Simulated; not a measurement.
Born–Oppenheimer molecular dynamics of AlClFH₆N (10 atoms, charge 0, multiplicity 1). It starts from a rough guess of a transition structure, not a stationary point.

Method: UKS PBE-D4/6-31G.

```yaml
ensemble: NVE (velocity Verlet)
time_step: 0.5 fs
steps_asked: 150
starting_velocities_drawn_for: 100 K
seed: 661051
```

Frames 2.5 fs apart, positions in Å.

Velocities at 30.0 fs (Å/ps):

```
Al 5.17 7.06 -2.14
Cl -4.74 -2.70 1.57
H 17.86 -18.88 23.45
H 0.53 10.13 -20.65
H -17.65 -47.45 -13.56
N 0.76 -3.47 -0.51
H -19.92 14.08 12.54
F 3.63 0.47 0.44
H -21.10 -6.48 7.17
H -10.48 -6.19 -8.09
```

```xyz
10
Properties=species:S:1:pos:R:3 time_fs=30.0 energy_less_start_eV=-0.407 T=492
Al -0.042 -1.320 -0.119
Cl 1.956 -0.463 -0.987
H -0.879 -1.829 -1.470
H 0.063 -2.050 1.381
H -0.327 0.966 0.409
N -1.014 0.242 0.297
H 1.898 1.238 -0.475
F 1.137 2.005 0.129
H -1.644 0.559 -0.425
H -1.497 0.188 1.163
10
Properties=species:S:1:pos:R:3 time_fs=32.5 energy_less_start_eV=-0.896 T=960
Al -0.029 -1.304 -0.125
Cl 1.944 -0.470 -0.983
H -0.825 -1.880 -1.401
H 0.070 -2.021 1.315
H -0.302 0.925 0.379
N -1.016 0.234 0.294
H 1.783 1.321 -0.396
F 1.149 2.004 0.128
H -1.704 0.541 -0.420
H -1.544 0.164 1.176
10
Properties=species:S:1:pos:R:3 time_fs=35.0 energy_less_start_eV=-0.316 T=412
Al -0.015 -1.294 -0.132
Cl 1.933 -0.477 -0.980
H -0.769 -1.943 -1.334
H 0.091 -1.996 1.251
H -0.208 0.997 0.361
N -1.028 0.229 0.293
H 1.629 1.429 -0.287
F 1.161 2.001 0.126
H -1.740 0.515 -0.414
H -1.580 0.133 1.197
10
Properties=species:S:1:pos:R:3 time_fs=37.5 energy_less_start_eV=-0.854 T=918
Al 0.000 -1.288 -0.141
Cl 1.923 -0.484 -0.976
H -0.733 -2.028 -1.299
H 0.130 -1.991 1.230
H -0.214 1.041 0.350
N -1.043 0.235 0.296
H 1.687 1.296 -0.355
F 1.163 2.012 0.134
H -1.739 0.487 -0.404
H -1.558 0.114 1.177
10
Properties=species:S:1:pos:R:3 time_fs=40.0 energy_less_start_eV=-0.575 T=654
Al 0.015 -1.285 -0.151
Cl 1.914 -0.491 -0.973
H -0.717 -2.130 -1.302
H 0.187 -2.007 1.260
H -0.335 1.030 0.346
N -1.053 0.253 0.300
H 1.779 1.135 -0.444
F 1.161 2.025 0.144
H -1.737 0.475 -0.418
H -1.513 0.105 1.172
10
Properties=species:S:1:pos:R:3 time_fs=42.5 energy_less_start_eV=-0.340 T=429
Al 0.029 -1.287 -0.160
Cl 1.907 -0.497 -0.971
H -0.707 -2.226 -1.317
H 0.256 -2.023 1.308
H -0.454 1.052 0.352
N -1.061 0.275 0.301
H 1.783 1.098 -0.447
F 1.162 2.031 0.150
H -1.752 0.472 -0.446
H -1.492 0.097 1.225
10
Properties=species:S:1:pos:R:3 time_fs=45.0 energy_less_start_eV=-0.821 T=890
Al 0.040 -1.295 -0.168
Cl 1.902 -0.503 -0.971
H -0.689 -2.291 -1.317
H 0.328 -2.020 1.337
H -0.476 1.181 0.370
N -1.074 0.293 0.300
H 1.692 1.202 -0.355
F 1.167 2.030 0.152
H -1.774 0.462 -0.446
H -1.479 0.097 1.256
10
Properties=species:S:1:pos:R:3 time_fs=47.5 energy_less_start_eV=-0.348 T=439
Al 0.049 -1.308 -0.174
Cl 1.899 -0.507 -0.971
H -0.662 -2.316 -1.294
H 0.389 -1.989 1.330
H -0.485 1.277 0.382
N -1.088 0.316 0.300
H 1.563 1.374 -0.221
F 1.173 2.026 0.152
H -1.808 0.445 -0.413
H -1.467 0.112 1.227
10
Properties=species:S:1:pos:R:3 time_fs=50.0 energy_less_start_eV=-1.022 T=1076
Al 0.056 -1.324 -0.178
Cl 1.899 -0.511 -0.973
H -0.638 -2.306 -1.252
H 0.433 -1.933 1.295
H -0.541 1.246 0.373
N -1.094 0.347 0.301
H 1.620 1.265 -0.250
F 1.168 2.038 0.162
H -1.863 0.433 -0.374
H -1.478 0.127 1.204
10
Properties=species:S:1:pos:R:3 time_fs=52.5 energy_less_start_eV=-0.367 T=456
Al 0.061 -1.343 -0.179
Cl 1.901 -0.514 -0.977
H -0.631 -2.281 -1.215
H 0.463 -1.867 1.255
H -0.580 1.191 0.346
N -1.100 0.377 0.299
H 1.727 1.095 -0.318
F 1.160 2.054 0.174
H -1.917 0.434 -0.339
H -1.508 0.136 1.228
10
Properties=species:S:1:pos:R:3 time_fs=55.0 energy_less_start_eV=-0.361 T=447
Al 0.064 -1.362 -0.178
Cl 1.905 -0.516 -0.982
H -0.653 -2.265 -1.208
H 0.486 -1.807 1.245
H -0.507 1.266 0.311
N -1.115 0.394 0.297
H 1.750 1.072 -0.315
F 1.155 2.062 0.182
H -1.943 0.453 -0.308
H -1.513 0.159 1.240
10
Properties=species:S:1:pos:R:3 time_fs=57.5 energy_less_start_eV=-0.729 T=802
Al 0.064 -1.380 -0.174
Cl 1.912 -0.516 -0.989
H -0.707 -2.267 -1.236
H 0.509 -1.764 1.285
H -0.421 1.328 0.272
N -1.131 0.405 0.296
H 1.681 1.197 -0.239
F 1.153 2.063 0.188
H -1.953 0.493 -0.300
H -1.478 0.207 1.232
```

Of the whole run (75 fs, mean temperature of the second half 684 K): The conserved energy stayed within 1.5 meV per atom of its start (net change -0.58 meV per atom), so the integration is sound. The system heated up, since it started high on the potential surface and ran downhill. A run of 0.075 ps of so small a system gives no equilibrium averages. The orbitals stay closed-shell, which can raise the energy where a bond breaks towards radicals; this wasn't checked here. Limits of this set-up: no polarisation functions.

Run time: 10 min on 1 CPU thread of a shared host.
